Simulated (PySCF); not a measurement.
The aim was a calculation of iodine (I$_{2}$), singlet, at a GFN2-xTB geometry (core potentials on I) with HF/def2-SVP, IEF-PCM(water) run with PySCF.

PySCF was given this input:
```python
from pyscf import gto, scf, solvent

mol = gto.Mole()
mol.atom = '''
    I    -0.00000000   -0.00000000   -1.33192123
    I     0.00000000    0.00000000    1.33192123
'''
mol.basis = 'def2-svp'
mol.ecp = {'I': 'def2-svp'}
mol.verbose = 4
mol.build()

mf = scf.RHF(mol)
mf = mf.PCM()
mf.with_solvent.method = 'IEFPCM-SMD'
mf.with_solvent.eps = 78.3553
mf.kernel()
```

The log (banner, timings and long lists left out):

```
[INPUT]  1 I      0.000000000000   0.000000000000  -1.331921230000 AA    0.000000000000   0.000000000000  -2.516966344194 Bohr   0.0
[INPUT]  2 I      0.000000000000   0.000000000000   1.331921230000 AA    0.000000000000   0.000000000000   2.516966344194 Bohr   0.0

nuclear repulsion = 124.157401119359
number of shells = 20
number of NR pGTOs = 122
number of NR cGTOs = 52
basis = def2-svp
ecp = {'I': 'def2-svp'}

******** <class 'pyscf.solvent._attach_solvent.PCMRHF'> ********
method = PCMRHF
initial guess = minao
damping factor = 0
level_shift factor = 0
DIIS = <class 'pyscf.scf.diis.CDIIS'>
diis_start_cycle = 1
diis_space = 8
diis_damp = 0
SCF conv_tol = 1e-09
SCF conv_tol_grad = None
SCF max_cycles = 50
direct_scf = True
direct_scf_tol = 1e-13
******** <class 'pyscf.solvent.pcm.PCM'> (In testing) ********

WARN: PCM is an experimental feature. It is still in testing.
Features and APIs may be changed in the future.

lebedev_order = 29 (302 grids per sphere)
eps = 78.3553
frozen = False
Set gradient conv threshold to 3.16228e-05
Initial guess from minao.
Traceback (most recent call last):
  File "input.py", line 17, in <module>
  File "<string>", line 2, in kernel
  File "site-packages/pyscf/scf/hf.py", line 2099, in scf
  File "site-packages/pyscf/scf/hf.py", line 132, in kernel
  File "site-packages/pyscf/solvent/_attach_solvent.py", line 88, in get_veff
  File "site-packages/pyscf/solvent/ddcosmo.py", line 764, in kernel
  File "site-packages/pyscf/solvent/pcm.py", line 470, in _get_vind
  File "site-packages/pyscf/solvent/pcm.py", line 445, in build
RuntimeError: Unknown implicit solvent model: IEFPCM-SMD
```

**Question.** Diagnose this run.

**Answer.** The model's name is misspelt. The program stops before any SCF cycle: `RuntimeError: Unknown implicit solvent model: IEFPCM-SMD`. Mend: 'IEF-PCM'.
```diff
 mf = mf.PCM()
-mf.with_solvent.method = 'IEFPCM-SMD'
+mf.with_solvent.method = 'IEF-PCM'
 mf.with_solvent.eps = 78.3553
```
The mended run converges to -593.31905 Eh.
